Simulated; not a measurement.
All-electron atom: the cerium ion Ce2+ in [Xe] 4f2.

Method: Dirac Kohn-Sham, PBE, spin-unpolarised, spherical densities, finite nucleus; open shells fill j = l - 1/2 first; Fermi nuclear charge, rms radius 4.8771 fm; computed with a radial shooting solver on a logarithmic mesh with Libxc functionals.

Energy parts (hartree):
part                       energy
total                  -8864.1936
kinetic                 9509.0045
electron-nucleus      -21576.9667
Hartree                 3413.8678
exchange-correlation    -210.0992

Orbitals (lengths in bohr, moments of r in powers of bohr; r(90%) holds 90 % of the orbital's charge):
orbital,occ.,eigenvalue (hartree),r(90%),small-component weight
1s1/2,2,-1478.712,0.0443,4.61e-02
2s1/2,2,-236.8466,0.163,1.00e-02
2p1/2,2,-223.6427,0.145,1.00e-02
2p3/2,4,-207.2290,0.153,9.44e-03
3s1/2,2,-51.13240,0.409,3.07e-03
3p1/2,2,-45.53875,0.403,3.01e-03
3p3/2,4,-42.31228,0.420,2.84e-03
3d3/2,4,-32.53187,0.393,2.72e-03
3d5/2,6,-31.83874,0.399,2.67e-03
4s1/2,2,-10.50911,0.918,9.41e-04
4p1/2,2,-8.43458,0.958,8.73e-04
4p3/2,4,-7.74670,0.998,8.19e-04
4d3/2,4,-4.34526,1.12,6.72e-04
4d5/2,6,-4.22564,1.13,6.57e-04
4f5/2,2,-0.47924,2.17,3.06e-04
4f7/2,0,-0.46864,2.21,3.00e-04
5s1/2,2,-1.83508,2.22,2.00e-04
5p1/2,2,-1.28559,2.53,1.58e-04
5p3/2,4,-1.19082,2.65,1.44e-04
5d3/2,0,-0.49653,4.05,6.72e-05
5d5/2,0,-0.48835,4.11,6.53e-05
6s1/2,0,-0.47593,5.38,3.84e-05

The highest occupied level is 4f5/2 at -13.041 eV. The configuration is held as typed, so some empty levels lie below it. The density falls to 0.001 e/bohr^3 at r = 3.68 bohr. Summed over all electrons, <r^2> = 43.34 bohr^2, which gives a Langevin (diamagnetic) susceptibility term of -34.3 x 10^-6 cm^3/mol. The electron density at the nucleus is 3.829e+05 e/bohr^3.

Timing: the run behind this took 0.13 s of wall time on one thread (processor not recorded).
